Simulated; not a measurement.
Total energies of C₂₄H₆₆O₂₀Sn₁₂²⁺ (started as a model of: [(RSn)12O14(OH)6]2+, R = Et) from the program at PBE0-D4/def2-SVP, gas phase (1 Eh = 27.2114 eV = 2625.5 kJ/mol). The reference geometry is relaxed at r2SCAN-D4/def2-SVP.

| state | geometry | energy (Eh) |
| --- | --- | --- |
| charge 2 singlet | reference | -5026.60880 |
| charge 3 doublet | reference | -5026.14565 |
| charge 1 doublet | reference | -5026.80841 |

In the def2 sets Sn takes a core potential; there is no spin–orbit coupling. Single mean-field runs in def2-SVP are fitted with def2-universal-jkfit.

Task: Work out the vertical ionisation energy to the doublet.

Result: E(charge 3 doublet) − E(charge 2 singlet) = -5026.14565 − (-5026.60880) = 0.46315 Eh = 12.60 eV. For comparison, −ε of the highest occupied level is 11.64 eV at this level, 0.96 eV less.

Task: Work out the vertical electron affinity, to the doublet.

Result: E(charge 2 singlet) − E(charge 1 doublet) = -5026.60880 − (-5026.80841) = 0.19961 Eh = 5.43 eV.

Task: Give the fundamental gap IE − EA, the Mulliken electronegativity (IE + EA)/2 and the hardness (IE − EA)/2.

Result: From the values in Eh: IE − EA = 0.46315 − 0.19961 = 0.26354 Eh = 7.17 eV; (IE + EA)/2 = 9.02 eV; (IE − EA)/2 = 3.59 eV. The HOMO–LUMO gap of the same run is 5.39 eV, 1.78 eV smaller than the fundamental gap.

Cost: 3 timed runs behind this (PBE0-D4/def2-SVP single point; inputs of 122 atoms) took 23 to 71 s of wall time each, on one NVIDIA H100 GPU, with 11 threads of AMD EPYC 7R13. Launch command: `dft run in.yaml --threads 11 --pin off --events-out ev --progress --plain --max-ram 174080MiB --backend cuda --devices 0, --max-vram 75GiB`. The hosts were shared, and the program was a development build.
